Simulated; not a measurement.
Reaction (ligand exchange at the Si–O bond): `[NH2][Sc]([NH2])[O][SiH3]` + `CC(N)S` → `CC(S)N[SiH3]` + `[NH2][Sc]([NH2])[OH]`

Gas-phase electronic energies from the program, PBE0-D4/def2-TZVP geometries. CCSD(T)/CBS is the MP2 limit (def2-TZVPP, def2-QZVPP) plus CCSD(T) − MP2 in def2-TZVPP, frozen cores. DFT in def2-TZVPP. B3LYP here is the variant with VWN-RPA as its local correlation; programs differ in this. For Sc outer-core shells are correlated without core-valence functions, which leaves a few kJ/mol of doubt a bond. Scalar relativity is left out up to krypton. One conformer a species, not always the lowest.

`[NH2][Sc]([NH2])[O][SiH3]`:

```xyz
12

N    -0.682   -2.197   -1.084
Sc    0.169   -0.837    0.087
N     1.452   -1.445    1.475
O    -0.232    1.015   -0.119
Si   -0.550    2.599   -0.279
H    -0.526   -3.197   -1.047
H    -1.348   -2.028   -1.827
H     1.728   -2.402    1.657
H     1.953   -0.861    2.133
H    -2.009    2.865   -0.124
H     0.175    3.397    0.750
H    -0.130    3.091   -1.622
```

`CC(N)S`:

Cartesian coordinates in Å:
```
C -0.180 -0.879 0.604
C 0.219 0.476 0.048
N 0.892 0.451 -1.231
S -1.232 1.561 -0.211
H -0.647 -0.794 1.589
H -0.883 -1.376 -0.068
H 0.709 -1.509 0.708
H 0.885 0.981 0.753
H 0.362 -0.095 -1.901
H 1.813 0.041 -1.142
H -1.938 1.142 0.852
```

`CC(S)N[SiH3]`:

```xyz
14

C    -1.466    1.364   -0.308
C    -0.607    0.116   -0.359
S    -1.749   -1.312   -0.067
N     0.496    0.188    0.550
Si    1.962   -0.691    0.326
H    -2.284    1.310   -1.027
H    -0.851    2.237   -0.532
H    -1.895    1.490    0.690
H    -0.207   -0.009   -1.369
H    -0.812   -2.269   -0.164
H     0.206    0.382    1.499
H     2.485   -0.377   -1.029
H     1.817   -2.176    0.408
H     2.905   -0.252    1.383
```

`[NH2][Sc]([NH2])[OH]`:

Cartesian coordinates in Å:
```
N -0.366 -1.323 1.248
Sc -0.144 0.260 0.057
N 1.058 0.081 -1.523
O -1.039 1.867 0.411
H 0.080 -2.225 1.128
H -0.938 -1.384 2.080
H 1.268 0.793 -2.211
H 1.576 -0.748 -1.786
H -1.496 2.681 0.596
```

Is it downhill or uphill in electronic energy at CCSD(T)/CBS, and by how much? (Best estimate.)

The program gave: Uphill: ΔE = +60.3 kJ/mol.

What do these levels give: PBE0-D4, ωB97X-V, B3LYP, CCSD/def2-TZVPP, CCSD(T)/def2-TZVPP, MP2/CBS(def2)? (An estimate is asked.)

The program gave: PBE0-D4 54.2, ωB97X-V 57.9, B3LYP 62.7, CCSD/def2-TZVPP 62.8, CCSD(T)/def2-TZVPP 60.3, MP2/CBS(def2) 57.1 kJ/mol.

Largest T1 diagnostic among the species: 0.015.

In def2-TZVPP, CCSD(T) changes the Hartree–Fock value by −17.3 kJ/mol (the triples alone add −2.5 kJ/mol) and MP2 changes it by −20.4 kJ/mol. The D4 term adds −6.3 kJ/mol with B3LYP and −3.5 kJ/mol with PBE0; it sums over pairs of atoms, weighted by their polarisabilities, and B3LYP, whose exchange is more repulsive, gets the larger term. From PBE to PBE0 (25 % exact exchange), in def2-TZVPP and without D4, ΔE moves by +4.0 kJ/mol.

Wall-clock times of runs on species here (9 to 14 atoms): PBE0-D4/def2-TZVPP single point (4 runs), 1.9 to 4.7 s each; wB97X-V/def2-TZVPP single point (4 runs), 5.5 to 12 s each; MP2/def2-QZVPP single point (4 runs), 9.5 to 32 s each; PBE0-D4/def2-TZVP relaxation (4 runs), 14 to 32 s each; PBE0-D4/def2-TZVP vibrational analysis (3 runs), 77 s to 3.7 min each; CCSD(T)/def2-TZVPP single point (4 runs), 86 s to 9 min each. They ran on 2 to 4 threads of various AMD EPYC, Arm Neoverse and Intel Xeon processors. The hosts were shared, so the times are rough. The program was a development build.
